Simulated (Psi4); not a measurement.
Here is a job for Psi4.
```
memory 2 GB

molecule {
0 2
C    -2.11547240   -0.41879670    0.07488089
Se   -0.55419547    0.77241374   -0.09237170
Se    1.13849247   -0.64326175    0.06997820
H    -2.07265492   -0.92307861    1.03673090
H    -3.00980833    0.19220440    0.00649221
H    -2.09080048   -1.14751331   -0.73112931
}

set {
  basis def2-svp
  reference uhf
}

energy('scf')
print_variables()
```

Q: Give the <S^2> at the level Psi4 with HF/def2-SVP.

A: 0.762

Q: Estimate the total energy that HF/def2-SVP returns for this input.

A: -4838.6840 Eh

Q: Give the dipole moment at the level HF/def2-SVP.

A: 1.98 D

Q: What number of basis functions does HF/def2-SVP give?

A: 93

Q: Estimate the nuclear repulsion energy that HF/def2-SVP returns for this input.

A: 410.2325 Eh

These values belong to the state on which the SCF converged, which isn't shown to be the lowest.
